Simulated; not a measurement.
Someone proposes this structure and relaxes it. C3H9Ga (intended: SMILES CC[CH2][GaH2]), all coordinates scaled by 0.85.

```xyz
13

C     -0.8244     0.9961    -0.1912
C     -0.8515    -0.2309     0.1756
C      0.2651    -0.6544     0.6040
Ga     1.4111    -0.4998    -0.6516
H     -1.6843     1.1681    -0.5584
H     -0.6285     1.5938     0.4977
H     -0.2388     1.1161    -0.9373
H     -1.0977    -0.7462    -0.5689
H     -1.4629    -0.2882     0.8875
H      0.5603    -0.2844     1.3986
H      0.1699    -1.5922     0.7195
H      1.9523     0.8212    -0.7075
H      2.4295    -1.3992    -0.6681
```
Charge 0, spin multiplicity 1.

**Question.** Where does a relaxation with PBE/def2-TZVP, restricted as run take it?

**Answer.** After 31 energy evaluations the energy has fallen by 235.4 kcal/mol and the intended bonds are there. The end point (C1): minimum.

Final geometry:
Bond lengths (Å): C1–C2 1.529, C1–H5 1.100, C1–H6 1.101, C1–H7 1.103, C2–C3 1.533, C2–H8 1.103, C2–H9 1.105, C3–Ga4 1.990, C3–H10 1.104, C3–H11 1.106, Ga4–H12 1.587, Ga4–H13 1.585; angles (°): C2–C1–H5 111.8, C2–C1–H6 111.1, C2–C1–H7 111.1, H5–C1–H6 107.7, H5–C1–H7 107.3, H6–C1–H7 107.6, C1–C2–C3 112.8, C1–C2–H8 109.2, C1–C2–H9 108.9, C3–C2–H8 109.9, C3–C2–H9 110.0, H8–C2–H9 105.9, C2–C3–Ga4 115.8, C2–C3–H10 110.9, C2–C3–H11 110.9, Ga4–C3–H10 108.3, Ga4–C3–H11 105.2, H10–C3–H11 105.1, C3–Ga4–H12 120.5, C3–Ga4–H13 120.7, H12–Ga4–H13 118.8.

Another start of this set ends 7.92 kcal/mol lower at this level (C[CH2][GaH][CH3]; Cs). Bonds are judged by distance (1.2 times the sum of covalent radii, 1.32 for bridging hydrogen, 1.5 where pieces are held stiffly; atoms across a flat four-ring of two O, N, S or halogen bridges, and doubly bridged s-block atoms, are not joined).
